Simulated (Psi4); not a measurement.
C6H7N, charge -1, doublet (typed; the unrestricted solution is spin-contaminated), geometry from GFN2-xTB (a state made from the parent by changing its charge; the spin is typed, not shown lowest) (a gas-phase anion, which may not be bound at this level).

Here is a job for Psi4.
```
memory 2 GB

molecule {
-1 2
  N     2.30611278   -0.37368377    0.31850955
  C     0.90316781   -0.14061152    0.11221571
  C     0.35524328    1.05773136    0.53014933
  C    -1.07583796    1.26684553    0.37770631
  C    -1.84035512    0.27071353   -0.19415680
  C    -1.29183375   -0.92008430   -0.62417739
  C     0.13891277   -1.13258749   -0.47328697
  H     2.67176231   -0.99965113   -0.39248319
  H     2.82005029    0.50174578    0.29534185
  H     0.97376850    1.83035100    0.97826414
  H    -1.51633033    2.20195286    0.71122039
  H    -2.91550490    0.43071945   -0.31162941
  H    -1.90147736   -1.69761168   -1.07526134
  H     0.58915985   -2.06376258   -0.80572037
}

set basis sto-3g
set reference uhf
set freeze_core true
set mp2_type conv
set scf_type pk
set puream true
set d_convergence 1e-8

energy('ccsd(t)')
print_variables()
```

**Question.** What does this run give for the coupled-cluster correlation energy (without the perturbative part), SCF-reference <S^2>?

**Answer.** 
- coupled-cluster correlation energy (without the perturbative part): -0.4385 Eh
- SCF-reference <S^2>: 0.915

A gas-phase anion may not be bound at this level; its values then depend on the basis.

These values belong to the state on which the SCF converged, which isn't shown to be the lowest.

**Question.** Roughly what does it cost on one core?

**Answer.** around 13 core-seconds (rough).
